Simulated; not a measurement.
Compare A (`CCB(F)Br`) with its isomer B (`BCC(F)Br`).

Gas-phase electronic energies from the program, PBE0-D4/def2-TZVP geometries. CCSD(T)/CBS adds triple-zeta CCSD(T) − MP2 to the extrapolated MP2 energy (def2 sets, frozen cores). DFT in def2-TZVPP. B3LYP here is the variant with VWN-RPA as its local correlation; programs differ in this. For Br outer-core shells are correlated without core-valence functions, which leaves a few kJ/mol of doubt a bond. Scalar relativity is left out up to krypton. One conformer a species, not always the lowest.

A:

Z-matrix (Å, degrees):
```
C
C 1 1.524
H 1 1.092 2 111.2
H 1 1.092 2 111.4 3 -120.2
H 1 1.092 2 111.4 3 120.2
B 2 1.556 1 115.4 3 -179.9
H 2 1.097 1 111.1 3 57.5
H 2 1.098 1 111.1 3 -57.4
Br 6 1.928 2 121.5 1 -179.7
F 6 1.317 2 122.3 1 0.4
```

B:

```xyz
10

B     1.240   -0.264   -0.851
C     0.317   -0.222    0.405
C    -1.044    0.360    0.169
F    -1.742   -0.423   -0.699
Br   -2.082    0.502    1.824
H     0.984    0.365   -1.835
H     2.254   -0.895   -0.806
H     0.858    0.403    1.133
H     0.234   -1.200    0.891
H    -1.020    1.374   -0.230
```

**Question.** Which isomer does CCSD(T)/CBS put lower? Give the gap. (Best estimate.)

**Answer.** The program gave: A, by 361.3 kJ/mol.

**Question.** Give E(B) − E(A) in kJ/mol with PBE0-D4, HF/def2-TZVPP, ωB97M-V, B2PLYP, B3LYP, CCSD(T)/def2-TZVPP, B3LYP-D4. (Best estimate.)

**Answer.** The program gave: PBE0-D4 358.6, HF/def2-TZVPP 358.0, ωB97M-V 357.6, B2PLYP 359.7, B3LYP 354.0, CCSD(T)/def2-TZVPP 360.7, B3LYP-D4 353.3. None reverses the order clearly.

Largest T1 diagnostic: 0.010.

From PBE to PBE0 (25 % exact exchange), in def2-TZVPP and without D4, E(B) − E(A) moves by +6.8 kJ/mol.

Wall times of runs on species here (10 atoms): PBE0-D4/def2-TZVPP single point (2 runs), 2.4 to 2.7 s each; B3LYP-D4/def2-TZVPP single point (2 runs), 3.6 to 4.1 s each; B97M-V/def2-TZVPP single point, 8.5 s; PBE0-D4/def2-TZVP relaxation (2 runs), 22 to 47 s each; PBE0-D4/def2-TZVP vibrational analysis, 2 min; CCSD(T)/def2-TZVPP single point (2 runs), 2.7 to 3.4 min each. They ran on 4 threads of Arm Neoverse V2. The hosts were shared, and the program was a development build.
